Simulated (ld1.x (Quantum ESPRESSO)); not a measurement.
## Scattering properties, TM potential for Ac (Z = 89)

```json
{
  "Element": "actinium",
  "Generator": "ld1.x (Quantum ESPRESSO) 7.5",
  "Type": "norm-conserving Troullier–Martins (Kleinman–Bylander form)",
  "Functional": "BP86",
  "Relativity": "fully relativistic",
  "Frozen core": "[Xe] 4f14 5d10",
  "Valence charge": "11",
  "Reference configuration": "6s2 6p6 6d1 7s2 7p0",
  "Partial waves": "6s (bound): rc 2.40 bohr; 6p (bound): rc 3.05 bohr; 5f channel at 0.08 Ry: rc 2.65 bohr; 6d (bound): rc 3.20 bohr",
  "Local potential": "the d channel",
  "Core correction": "Bessel-smoothed model core inside 1.40 bohr"
}
```

Open shells are filled in proportion to 2j + 1 (rel_dist='average').

Occupied shells without a wave of their own: 7s. They enter only through the test configuration that unscreens the potential, and ld1.x also counts them in the model core charge.

The phase is arctan(r·u′/u) with u = r·R(r), unwrapped; energies in Ry, scanned from -5 to 5 Ry. A pole is an energy at which the radial function vanishes at the test radius. The pseudo phase is shifted by a multiple of π to meet the all-electron one at the reference energy, and phase errors are pseudo minus all-electron; the curves can meet again beyond the range given. Levels narrower than the energy grid can be missing from the lists of poles.

| channel | radius (bohr) | reference energy (Ry) | poles, all-electron | poles, pseudo | unbroken range about the reference energy with phases within 0.05 rad | phase error 1 Ry above the reference energy (rad) |
| --- | --- | --- | --- | --- | --- | --- |
| s | 3.51 | -2.97 | -2.94, 1.53 | -2.94, 0.76, 4.20 | below -0.9 | -0.002 |
| p1/2 | 3.51 | -1.85 | -1.77, 2.38 | -1.77, 2.21 | below 0.1 | -0.003 |
| p3/2 | 3.51 | -1.36 | -1.20, 3.01 | -1.20, 2.50 | below 0.2 | -0.010 |
| d3/2 | 3.51 | -0.19 | 0.48, 4.82 | 0.53, 4.46 | not even at the reference energy | +0.012 |
| d5/2 | 3.51 | -0.16 | 0.58, 4.99 | 0.53, 4.46 | not even at the reference energy | -0.017 |
| f5/2 | 3.51 | 0.08 | 0.12, 3.00 | 0.12, 3.52 | below 0.9 | +0.110 |
| f7/2 | 3.51 | 0.08 | 0.16, 3.05 | 0.16, 3.58 | below 0.9 | +0.099 |

The potential misses its own reference levels by up to 0.7 eV. ld1.x takes every shell without a wave as core, so the model core holds the 7s electrons as well and exchange and correlation see them twice. This cancels in the reference configuration, but the file is broken for other ones, and its errors say nothing about a proper core correction.

Phases in the f7/2 channel:

```json
{"E (Ry)": "-5.00", "all-electron": "1.447", "pseudo": "1.447"}
{"E (Ry)": "-4.48", "all-electron": "1.440", "pseudo": "1.440"}
{"E (Ry)": "-3.96", "all-electron": "1.432", "pseudo": "1.432"}
{"E (Ry)": "-3.44", "all-electron": "1.423", "pseudo": "1.423"}
{"E (Ry)": "-2.92", "all-electron": "1.411", "pseudo": "1.411"}
{"E (Ry)": "-2.40", "all-electron": "1.397", "pseudo": "1.397"}
{"E (Ry)": "-1.88", "all-electron": "1.377", "pseudo": "1.377"}
{"E (Ry)": "-1.36", "all-electron": "1.347", "pseudo": "1.347"}
{"E (Ry)": "-0.84", "all-electron": "1.294", "pseudo": "1.295"}
{"E (Ry)": "-0.32", "all-electron": "1.130", "pseudo": "1.134"}
{"E (Ry)": "0.20", "all-electron": "-1.625", "pseudo": "-1.623"}
{"E (Ry)": "0.72", "all-electron": "-1.954", "pseudo": "-1.933"}
{"E (Ry)": "1.24", "all-electron": "-2.680", "pseudo": "-2.465"}
{"E (Ry)": "1.76", "all-electron": "-4.231", "pseudo": "-4.010"}
{"E (Ry)": "2.28", "all-electron": "-4.559", "pseudo": "-4.475"}
{"E (Ry)": "2.80", "all-electron": "-4.675", "pseudo": "-4.615"}
{"E (Ry)": "3.32", "all-electron": "-4.748", "pseudo": "-4.686"}
{"E (Ry)": "3.84", "all-electron": "-4.817", "pseudo": "-4.736"}
{"E (Ry)": "4.36", "all-electron": "-4.919", "pseudo": "-4.780"}
{"E (Ry)": "4.88", "all-electron": "-5.209", "pseudo": "-4.831"}
```

Cost: the calculation behind this took 3.7 s of wall time on one thread (processor not recorded).
